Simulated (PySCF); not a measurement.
Highest harmonic wavenumber (cm⁻¹) of eight silicon and germanium compounds: PBE-D3(BJ) beside PBE0-D3(BJ), computed with PySCF for isolated molecules in the bases named; differences from unrounded values. The eight are the first of their class met in an unordered collection, after screening for sound electronic states; none was chosen by its value. Each level has its own optimised geometry.

```csv
molecule,basis,PBE0-D3(BJ),PBE-D3(BJ),difference
"ClH6NSi3, SMILES [SiH2]1N[SiH2][SiH]1Cl",def2-SVP,3622,3499,-123
"CH5FO2Si2, SMILES C1O[SiH2][Si@H](O1)F",def2-SVP,3111,3001,-110
"C3H7ClOSi, SMILES O=CCC[SiH2]Cl",def2-SVP,3147,3059,-88
"1,3-azasiletidine (C2H7NSi), SMILES C1NC[SiH2]1",def2-SVP,3550,3405,-145
"CH3F3OSi, SMILES OC[Si](F)(F)F",def2-SVP,3872,?,?
"CH7F2NSi2, SMILES N[Si@H](F)C[SiH2]F",def2-SVP,3716,3591,-125
"CH₈FNSi₂, SMILES N[C@H]([SiH3])[SiH2]F",def2-SVP,3617,?,?
"C2H6FNOSi, SMILES N[SiH2]O/C=C/F",def2-SVP,3737,?,?
```

Problem. Some entries are withheld; supply them. (Estimate from the structure and the level; the computed values follow.)

Solution. 
- CH3F3OSi, SMILES OC[Si](F)(F)F, PBE-D3(BJ): 3691
- CH3F3OSi, SMILES OC[Si](F)(F)F, difference: -182
- CH₈FNSi₂, SMILES N[C@H]([SiH3])[SiH2]F, PBE-D3(BJ): 3483
- CH₈FNSi₂, SMILES N[C@H]([SiH3])[SiH2]F, difference: -133
- C2H6FNOSi, SMILES N[SiH2]O/C=C/F, PBE-D3(BJ): 3610
- C2H6FNOSi, SMILES N[SiH2]O/C=C/F, difference: -127

PBE-D3(BJ) lies below PBE0-D3(BJ) in 8 and above it in 0 of the eight; the mean signed difference is -129 and the largest -182 cm⁻¹.
